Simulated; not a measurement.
`C[CH2][Al]([OH])[Cl]` + `C[O][GeH]([OH])[O]C` → `CC[O][GeH]([O]C)[O]C` + `[OH][AlH][Cl]`  (substitution at a C–Al bond)

Isolated molecules relaxed with PBE0-D4/def2-TZVP; ΔE leaves out vibrations. CCSD(T)/CBS is the MP2 limit (def2-TZVPP, def2-QZVPP) plus CCSD(T) − MP2 in def2-TZVPP, frozen cores. This one scheme is used for every species. DFT in def2-TZVPP. B3LYP here is the variant with VWN-RPA as its local correlation; programs differ in this. For Ge outer-core shells are correlated without core-valence functions, which leaves a few kJ/mol of doubt a bond. Scalar relativity is left out up to krypton. Each species was taken in one conformer, which may not be the lowest.

`C[CH2][Al]([OH])[Cl]`:

Z-matrix (Å, degrees):
```
C
C 1 1.528
H 1 1.094 2 111.6
H 1 1.093 2 111.7 3 -120.3
H 1 1.093 2 111.7 3 120.3
Al 2 1.941 1 116.1 3 -179.9
H 2 1.097 1 110.6 3 57.8
H 2 1.097 1 110.6 3 -57.6
Cl 6 2.107 2 121.5 1 0.3
O 6 1.690 2 120.3 1 -179.7
H 10 0.956 6 123.5 2 -180.0
```

`C[O][GeH]([OH])[O]C`:

Z-matrix (Å, degrees):
```
C
O 1 1.411
H 1 1.097 2 111.9
H 1 1.092 2 107.9 3 -118.8
H 1 1.096 2 112.1 3 121.9
Ge 2 1.770 1 119.9 3 -66.2
O 6 1.762 2 109.9 1 -57.1
O 6 1.761 2 102.8 1 -175.4
H 6 1.527 2 114.6 1 61.8
C 7 1.412 6 119.5 2 -62.3
H 8 0.961 6 110.7 2 6.4
H 10 1.097 7 111.9 6 62.6
H 10 1.092 7 107.8 6 -178.3
H 10 1.095 7 111.7 6 -59.2
```

`CC[O][GeH]([O]C)[O]C`:

Z-matrix (Å, degrees):
```
C
C 1 1.508
H 1 1.092 2 110.7
H 1 1.093 2 110.4 3 -120.1
H 1 1.092 2 110.5 3 119.9
O 2 1.422 1 108.6 3 -60.3
H 2 1.098 1 110.3 3 60.6
H 2 1.096 1 110.5 3 179.1
Ge 6 1.755 2 119.5 1 174.8
O 9 1.770 6 111.4 2 -60.8
O 9 1.758 6 107.2 2 53.0
H 9 1.533 6 107.2 2 177.1
C 10 1.409 9 119.2 6 -68.0
C 11 1.412 9 120.3 6 -164.7
H 13 1.096 10 111.9 9 67.6
H 13 1.092 10 108.0 9 -173.3
H 13 1.098 10 112.3 9 -54.3
H 14 1.092 11 107.6 9 175.1
H 14 1.094 11 111.9 9 55.7
H 14 1.097 11 111.9 9 -66.4
```

`[OH][AlH][Cl]`:

Z-matrix (Å, degrees):
```
Al
O 1 1.684
Cl 1 2.096 2 119.8
H 1 1.563 2 119.3 3 180.0
H 2 0.956 1 124.3 3 0.0
```

Is it downhill or uphill in electronic energy at CCSD(T)/CBS, and by how much? (Estimate.)

The program gave: Uphill: ΔE = +77.7 kJ/mol.

What do these levels give: PBE0-D4, B3LYP-D4, ωB97X-V, HF/def2-QZVPP, MP2/def2-QZVPP, MP2/CBS(def2)? (Best estimate.)

The calculation gave: PBE0-D4 78.6, B3LYP-D4 72.3, ωB97X-V 70.8, HF/def2-QZVPP 60.0, MP2/def2-QZVPP 82.6, MP2/CBS(def2) 84.4 kJ/mol.

Largest T1 diagnostic among the species: 0.012.

In def2-TZVPP, CCSD(T) changes the Hartree–Fock value by +13.5 kJ/mol (the triples alone add +0.8 kJ/mol) and MP2 changes it by +20.2 kJ/mol.

Wall times of runs on species here (5 to 20 atoms): PBE0-D4/def2-TZVPP single point (4 runs), 0.9 to 3.3 s each on 2 to 6 threads, plus one NVIDIA H100 GPU for 2 of the runs; B3LYP-D4/def2-TZVPP single point (4 runs), 1.1 to 4.8 s each on 2 to 6 threads, plus one NVIDIA H100 GPU for 2 of the runs; MP2/def2-QZVPP single point (3 runs), 4.6 to 20 s each on 2 to 6 threads, plus one NVIDIA H100 GPU for 2 of the runs; CCSD(T)/def2-TZVPP single point (4 runs), 5.5 s to 2.5 min each on 2 to 6 threads, plus one NVIDIA H100 GPU for 2 of the runs; PBE0-D4/def2-TZVP vibrational analysis (2 runs), 18 s to 2.5 min each on 2 to 4 threads; CCSD(T)/def2-QZVPP single point, 3.2 min on 2 threads. They ran on AMD EPYC 7R13 or Arm Neoverse V2 (where recorded). Some hosts and some GPUs were shared, so the times are rough. The program was a development build.
